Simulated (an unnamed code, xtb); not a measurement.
One start relaxed at several levels (xtb for GFN2-xTB, else the unnamed code in def2-TZVP with def2 ECPs; the unnamed code runs restricted): WF6 (intended: SMILES [F][W]([F])([F])([F])([F])[F]), all coordinates scaled by 1.25.

```xyz
7

W     -0.0006    -0.0004    -0.0014
F     -0.0606    -0.1985    -2.2868
F      0.0618     0.1982     2.2830
F     -1.3197    -1.8677     0.2079
F      1.8772    -1.3162     0.0638
F     -1.8764     1.3184    -0.0607
F      1.3183     1.8664    -0.2059
```
Charge 0, spin multiplicity 1.

Bonds are judged by distance (1.2 times the sum of covalent radii, 1.32 for bridging hydrogen, 1.5 where pieces are held stiffly; atoms across a flat four-ring of two O, N, S or halogen bridges, and doubly bridged s-block atoms, are not joined).

```
level                first stationary point  lowering from it (kcal/mol)  final structure  point group  F–W bonds (Å)  lowest mode (cm⁻¹)  rough cost (core-s, shared machine)
-------------------  ----------------------  ---------------------------  ---------------  -----------  -------------  ------------------  -----------------------------------
GFN2-xTB                            minimum                          0.0       same bonds           Oh          1.837                 100                                    -
B3LYP (VWN5)-D3(BJ)                 minimum                          0.0       same bonds           Oh          1.846                 137                                  500
```

Spin–orbit coupling is left out, which matters for heavy atoms.
